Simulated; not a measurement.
Method: B3LYP-D3(BJ)/def2-TZVP run with an electronic-structure code. In this run the bonds changed from the drawn structure C=[Si]1C[SiH2]1. No frequencies were computed at this level; a stability line speaks of the orbitals, not of the geometry.

Input:
```yaml
crystal:
  periodic: [false, false, false]
  atoms:
    - { symbol: C, position_ang: [1.976143, -0.037537, -0.196532] }
    - { symbol: Si, position_ang: [0.474622, 0.467588, -1.091188] }
    - { symbol: C, position_ang: [-0.876383, 0.865838, -0.011665] }
    - { symbol: Si, position_ang: [-1.488034, -0.75549, 0.361544] }
    - { symbol: H, position_ang: [2.661871, 0.716638, 0.165104] }
    - { symbol: H, position_ang: [2.150921, -1.086042, 0.006414] }
    - { symbol: H, position_ang: [-1.626641, 1.510032, -0.475505] }
    - { symbol: H, position_ang: [-0.577751, 1.433033, 0.872943] }
    - { symbol: H, position_ang: [-2.106604, -1.477589, -0.777745] }
    - { symbol: H, position_ang: [-0.588145, -1.636472, 1.146629] }
basis:
  gaussian: { orbitals: def2-tzvp }
hamiltonian:
  xc: b3lyp
  dispersion: d3bj
relax:
  max_steps: 150
```

Output:

```
[...]
these checks for a lower state are left out or cut short: starts, cluster_reference, orbital_swaps, neighbouring_geometries, increment
1146 factors; their error is unknown
mean field -17925.35758352 eV, -658.7447409508 hartree, gradient 1.6e-5 eV, S^2 0.000000; 0 other end points of the search recorded, 0 dependent functions left out
reference -17925.35786091 eV, -658.7447511445 hartree; 23, 23 occupied and 149, 149 virtual orbitals, 1146 factors
relax step   3: F+E_penalty+E_count = -17925.84992392 eV  Δ(F+E_penalty+E_count) = -4.552e-1 eV  max|allowed force component| = 1.269e0 eV/Å  Δτ_max = 0.1950 Å  (42 SCF iters, accepted)
these checks for a lower state are left out or cut short: starts, cluster_reference, orbital_swaps, neighbouring_geometries, increment
1146 factors; their error is unknown
mean field evaluation 64: about -17925.6398 eV, gradient 3.6e-3 eV
mean field -17925.63983239 eV, -658.7551134051 hartree, gradient 4.6e-5 eV, S^2 0.000000; 0 other end points of the search recorded, 0 dependent functions left out
reference -17925.64010800 eV, -658.7551235337 hartree; 23, 23 occupied and 149, 149 virtual orbitals, 1146 factors
relax step   4: F+E_penalty+E_count = -17926.13086158 eV  Δ(F+E_penalty+E_count) = -2.809e-1 eV  max|allowed force component| = 1.116e0 eV/Å  Δτ_max = 0.1949 Å  (34 SCF iters, accepted)
these checks for a lower state are left out or cut short: starts, cluster_reference, orbital_swaps, neighbouring_geometries, increment
1146 factors; their error is unknown
mean field -17925.84140092 eV, -658.7625209122 hartree, gradient 1.8e-5 eV, S^2 0.000000; 0 other end points of the search recorded, 0 dependent functions left out
reference -17925.84167513 eV, -658.7625309893 hartree; 23, 23 occupied and 149, 149 virtual orbitals, 1146 factors
relax step   5: F+E_penalty+E_count = -17926.33298436 eV  Δ(F+E_penalty+E_count) = -2.021e-1 eV  max|allowed force component| = 6.110e-1 eV/Å  Δτ_max = 0.2000 Å  (41 SCF iters, accepted)
these checks for a lower state are left out or cut short: starts, cluster_reference, orbital_swaps, neighbouring_geometries, increment
1146 factors; their error is unknown
mean field -17925.98492123 eV, -658.7677951863 hartree, gradient 1.2e-5 eV, S^2 0.000000; 0 other end points of the search recorded, 0 dependent functions left out
reference -17925.98519808 eV, -658.7678053604 hartree; 23, 23 occupied and 149, 149 virtual orbitals, 1146 factors
relax step   6: F+E_penalty+E_count = -17926.48114577 eV  Δ(F+E_penalty+E_count) = -1.482e-1 eV  max|allowed force component| = 5.448e-1 eV/Å  Δτ_max = 0.2000 Å  (40 SCF iters, accepted)
these checks for a lower state are left out or cut short: starts, cluster_reference, orbital_swaps, neighbouring_geometries, increment
1146 factors; their error is unknown
mean field -17926.10055921 eV, -658.7720448035 hartree, gradient 9.1e-6 eV, S^2 0.000000; 0 other end points of the search recorded, 0 dependent functions left out
reference -17926.10083761 eV, -658.7720550345 hartree; 23, 23 occupied and 149, 149 virtual orbitals, 1146 factors
relax step   7: F+E_penalty+E_count = -17926.60356918 eV  Δ(F+E_penalty+E_count) = -1.224e-1 eV  max|allowed force component| = 6.708e-1 eV/Å  Δτ_max = 0.1997 Å  (39 SCF iters, accepted)
these checks for a lower state are left out or cut short: starts, cluster_reference, orbital_swaps, neighbouring_geometries, increment
1146 factors; their error is unknown
mean field evaluation 96: about -17926.2856 eV, gradient 1.2e-4 eV
mean field -17926.28555672 eV, -658.7788433366 hartree, gradient 2.4e-5 eV, S^2 0.000000; 0 other end points of the search recorded, 0 dependent functions left out
reference -17926.28582984 eV, -658.7788533737 hartree; 23, 23 occupied and 149, 149 virtual orbitals, 1146 factors
relax step   8: F+E_penalty+E_count = -17926.78141384 eV  Δ(F+E_penalty+E_count) = -1.778e-1 eV  max|allowed force component| = 7.553e-1 eV/Å  Δτ_max = 0.1913 Å  (38 SCF iters, accepted)
these checks for a lower state are left out or cut short: starts, cluster_reference, orbital_swaps, neighbouring_geometries, increment
1146 factors; their error is unknown
mean field -17926.55314601 eV, -658.7886770619 hartree, gradient 1.9e-5 eV, S^2 0.000000; 0 other end points of the search recorded, 0 dependent functions left out
reference -17926.55341548 eV, -658.7886869647 hartree; 23, 23 occupied and 149, 149 virtual orbitals, 1146 factors
relax step   9: F+E_penalty+E_count = -17927.03770924 eV  Δ(F+E_penalty+E_count) = -2.563e-1 eV  max|allowed force component| = 1.106e0 eV/Å  Δτ_max = 0.1951 Å  (36 SCF iters, accepted)
these checks for a lower state are left out or cut short: starts, cluster_reference, orbital_swaps, neighbouring_geometries, increment
1146 factors; their error is unknown
mean field -17926.95676707 eV, -658.8035098622 hartree, gradient 2.2e-5 eV, S^2 0.000000; 0 other end points of the search recorded, 0 dependent functions left out
reference -17926.95703576 eV, -658.8035197362 hartree; 23, 23 occupied and 149, 149 virtual orbitals, 1146 factors
relax step  10: F+E_penalty+E_count = -17927.43920956 eV  Δ(F+E_penalty+E_count) = -4.015e-1 eV  max|allowed force component| = 1.014e0 eV/Å  Δτ_max = 0.1959 Å  (37 SCF iters, accepted)
these checks for a lower state are left out or cut short: starts, cluster_reference, orbital_swaps, neighbouring_geometries, increment
1146 factors; their error is unknown
mean field -17927.40507655 eV, -658.8199849315 hartree, gradient 2.2e-5 eV, S^2 0.000000; 0 other end points of the search recorded, 0 dependent functions left out
reference -17927.40534381 eV, -658.8199947531 hartree; 23, 23 occupied and 149, 149 virtual orbitals, 1146 factors
relax step  11: F+E_penalty+E_count = -17927.88449772 eV  Δ(F+E_penalty+E_count) = -4.453e-1 eV  max|allowed force component| = 9.260e-1 eV/Å  Δτ_max = 0.1950 Å  (36 SCF iters, accepted)
these checks for a lower state are left out or cut short: starts, cluster_reference, orbital_swaps, neighbouring_geometries, increment
1146 factors; their error is unknown
mean field evaluation 128: about -17927.7171 eV, gradient 1.1e-4 eV
mean field -17927.71708736 eV, -658.8314511172 hartree, gradient 1.6e-5 eV, S^2 0.000000; 0 other end points of the search recorded, 0 dependent functions left out
reference -17927.71735198 eV, -658.8314608420 hartree; 23, 23 occupied and 149, 149 virtual orbitals, 1146 factors
relax step  12: F+E_penalty+E_count = -17928.20061561 eV  Δ(F+E_penalty+E_count) = -3.161e-1 eV  max|allowed force component| = 8.497e-1 eV/Å  Δτ_max = 0.1922 Å  (36 SCF iters, accepted)
these checks for a lower state are left out or cut short: starts, cluster_reference, orbital_swaps, neighbouring_geometries, increment
1146 factors; their error is unknown
mean field -17927.94309110 eV, -658.8397566015 hartree, gradient 1.5e-5 eV, S^2 0.000000; 0 other end points of the search recorded, 0 dependent functions left out
reference -17927.94335454 eV, -658.8397662828 hartree; 23, 23 occupied and 149, 149 virtual orbitals, 1146 factors
relax step  13: F+E_penalty+E_count = -17928.42725489 eV  Δ(F+E_penalty+E_count) = -2.266e-1 eV  max|allowed force component| = 7.005e-1 eV/Å  Δτ_max = 0.1950 Å  (36 SCF iters, accepted)
these checks for a lower state are left out or cut short: starts, cluster_reference, orbital_swaps, neighbouring_geometries, increment
1146 factors; their error is unknown
mean field -17928.01724716 eV, -658.8424817864 hartree, gradient 1.9e-5 eV, S^2 0.000000; 0 other end points of the search recorded, 0 dependent functions left out
reference -17928.01751182 eV, -658.8424915125 hartree; 23, 23 occupied and 149, 149 virtual orbitals, 1146 factors
relax step  14: F+E_penalty+E_count = -17928.50320626 eV  Δ(F+E_penalty+E_count) = -7.595e-2 eV  max|allowed force component| = 3.852e-1 eV/Å  Δτ_max = 0.1998 Å  (32 SCF iters, accepted)
these checks for a lower state are left out or cut short: starts, cluster_reference, orbital_swaps, neighbouring_geometries, increment
1146 factors; their error is unknown
mean field -17928.05134171 eV, -658.8437347382 hartree, gradient 1.6e-5 eV, S^2 0.000000; 0 other end points of the search recorded, 0 dependent functions left out
reference -17928.05160713 eV, -658.8437444923 hartree; 23, 23 occupied and 149, 149 virtual orbitals, 1146 factors
relax step  15: F+E_penalty+E_count = -17928.53667514 eV  Δ(F+E_penalty+E_count) = -3.347e-2 eV  max|allowed force component| = 4.431e-1 eV/Å  Δτ_max = 0.1476 Å  (32 SCF iters, accepted)
these checks for a lower state are left out or cut short: starts, cluster_reference, orbital_swaps, neighbouring_geometries, increment
1146 factors; their error is unknown
mean field evaluation 160: about -17927.9747 eV, gradient 8.4e-6 eV
mean field -17927.97466410 eV, -658.8409168882 hartree, gradient 8.4e-6 eV, S^2 0.000000; 0 other end points of the search recorded, 0 dependent functions left out
reference -17927.97492797 eV, -658.8409265851 hartree; 23, 23 occupied and 149, 149 virtual orbitals, 1146 factors
relax step  16: F+E_penalty+E_count = -17928.46195298 eV  Δ(F+E_penalty+E_count) = +7.472e-2 eV  max|allowed force component| = 1.161e0 eV/Å  Δτ_max = 0.1217 Å  (31 SCF iters, rejected (line search))
these checks for a lower state are left out or cut short: starts, cluster_reference, orbital_swaps, neighbouring_geometries, increment
1146 factors; their error is unknown
mean field -17928.06525225 eV, -658.8442459410 hartree, gradient 1.5e-5 eV, S^2 0.000000; 0 other end points of the search recorded, 0 dependent functions left out
reference -17928.06551667 eV, -658.8442556585 hartree; 23, 23 occupied and 149, 149 virtual orbitals, 1146 factors
relax step  17: F+E_penalty+E_count = -17928.55196491 eV  Δ(F+E_penalty+E_count) = -1.529e-2 eV  max|allowed force component| = 7.543e-2 eV/Å  Δτ_max = 0.0533 Å  (32 SCF iters, accepted)
these checks for a lower state are left out or cut short: starts, cluster_reference, orbital_swaps, neighbouring_geometries, increment
1146 factors; their error is unknown
mean field -17928.06543990 eV, -658.8442528370 hartree, gradient 1.5e-5 eV, S^2 0.000000; 0 other end points of the search recorded, 0 dependent functions left out
reference -17928.06570421 eV, -658.8442625504 hartree; 23, 23 occupied and 149, 149 virtual orbitals, 1146 factors
relax step  18: F+E_penalty+E_count = -17928.55225320 eV  Δ(F+E_penalty+E_count) = -2.883e-4 eV  max|allowed force component| = 7.105e-2 eV/Å  Δτ_max = 0.0172 Å  (32 SCF iters, accepted)
these checks for a lower state are left out or cut short: starts, cluster_reference, orbital_swaps, neighbouring_geometries, increment
1146 factors; their error is unknown
mean field -17928.06630380 eV, -658.8442845849 hartree, gradient 1.5e-5 eV, S^2 0.000000; 0 other end points of the search recorded, 0 dependent functions left out
reference -17928.06656787 eV, -658.8442942892 hartree; 23, 23 occupied and 149, 149 virtual orbitals, 1146 factors
relax step  19: F+E_penalty+E_count = -17928.55332014 eV  Δ(F+E_penalty+E_count) = -1.067e-3 eV  max|allowed force component| = 4.563e-2 eV/Å  Δτ_max = 0.0321 Å  (32 SCF iters, accepted)
these checks for a lower state are left out or cut short: starts, cluster_reference, orbital_swaps, neighbouring_geometries, increment
1146 factors; their error is unknown
mean field -17928.06648144 eV, -658.8442911130 hartree, gradient 1.4e-5 eV, S^2 0.000000; 0 other end points of the search recorded, 0 dependent functions left out
reference -17928.06674550 eV, -658.8443008171 hartree; 23, 23 occupied and 149, 149 virtual orbitals, 1146 factors
relax step  20: F+E_penalty+E_count = -17928.55352783 eV  Δ(F+E_penalty+E_count) = -2.077e-4 eV  max|allowed force component| = 1.320e-2 eV/Å  Δτ_max = 0.0080 Å  (34 SCF iters, accepted)
these checks for a lower state are left out or cut short: starts, cluster_reference, orbital_swaps, neighbouring_geometries, increment
1146 factors; their error is unknown
mean field evaluation 192: about -17928.0665 eV, gradient 1.9e-4 eV
mean field -17928.06645950 eV, -658.8442903069 hartree, gradient 1.1e-5 eV, S^2 0.000000; 0 other end points of the search recorded, 0 dependent functions left out
reference -17928.06672353 eV, -658.8443000096 hartree; 23, 23 occupied and 149, 149 virtual orbitals, 1146 factors
relax step  21: F+E_penalty+E_count = -17928.55355003 eV  Δ(F+E_penalty+E_count) = -2.220e-5 eV  max|allowed force component| = 5.099e-3 eV/Å  Δτ_max = 0.0013 Å  (25 SCF iters, accepted)
1146 factors; their error is unknown
mean field -17928.06645950 eV, -658.8442903069 hartree, gradient 1.3e-5 eV, S^2 0.000000; 1 other end points of the search recorded, 0 dependent functions left out
reference -17928.06672353 eV, -658.8443000096 hartree; 23, 23 occupied and 149, 149 virtual orbitals, 1146 factors
Total energy: -17928.55381405 eV, -658.8622002561 hartree
Atom 0 at     1.322327    -0.265447    -0.193905 Å, force     0.001474    -0.000224     0.005098 eV/Å
Atom 1 at     0.646679     1.369710    -0.969162 Å, force    -0.001014    -0.000217    -0.001740 eV/Å
Atom 2 at    -0.921804     0.998460     0.096065 Å, force    -0.001505     0.000752    -0.000440 eV/Å
Atom 3 at    -0.460831    -0.826598     0.035349 Å, force    -0.001278    -0.002987     0.001286 eV/Å
Atom 4 at     2.094113    -0.831650    -0.708971 Å, force    -0.000674     0.001475    -0.000586 eV/Å
Atom 5 at     1.693286    -0.010352     0.809616 Å, force    -0.000303    -0.001428    -0.002899 eV/Å
Atom 6 at    -1.884745     1.408653    -0.197371 Å, force     0.001226     0.000168     0.000169 eV/Å
Atom 7 at    -0.699568     1.337698     1.118265 Å, force     0.000414    -0.001448    -0.000305 eV/Å
Atom 8 at    -0.990677    -1.486570    -1.184318 Å, force     0.001560     0.001886     0.002186 eV/Å
Atom 9 at    -0.798782    -1.693904     1.194431 Å, force     0.000101     0.002023    -0.002769 eV/Å
Dipole moment:     0.022705    -0.005416     0.199067 e Å
```

Cost: around 2.2 core-minutes (rough).
